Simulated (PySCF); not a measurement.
C4H6ClF, SMILES Cl[C@@H]1C[C@@]1(F)C.

The structure is a stationary point at B3LYP-D3(BJ)/def2-SVP. The structure was generated by enumeration; whether it is a known compound was not checked.

Two levels are set side by side: TDA-PBE/def2-SVPD (PySCF) and TDA-M06-2X/def2-SVPD (PySCF). Vertical, same geometry. The lowest singlet is HOMO→LUMO 96 % with PBE and HOMO→LUMO+1 72 % with the other functional; states are paired by order. Differences are taken from unrounded values.

| quantity | TDA-M06-2X |
|---|---|
| lowest singlet excitation (eV) | 6.64 |
| lowest triplet excitation (TDA) (eV) | 6.08 |

**Question.** What does TDA-PBE give, and how far is it from TDA-M06-2X? (An estimate is asked for; the answer gives what the named calculation found.)

**Answer.** 
| quantity | TDA-PBE | TDA-PBE minus TDA-M06-2X |
|---|---|---|
| lowest singlet excitation (eV) | 6.05 | -0.59 |
| lowest triplet excitation (TDA) (eV) | 5.49 | -0.59 |

Functionals without exact exchange tend to place singlet excitations lower, as here. Differences between two approximate levels are no errors against the true value.

Rough cost on one machine, each run with all the roots and properties that it gave: TDA-M06-2X against TDA-PBE about 10 times.
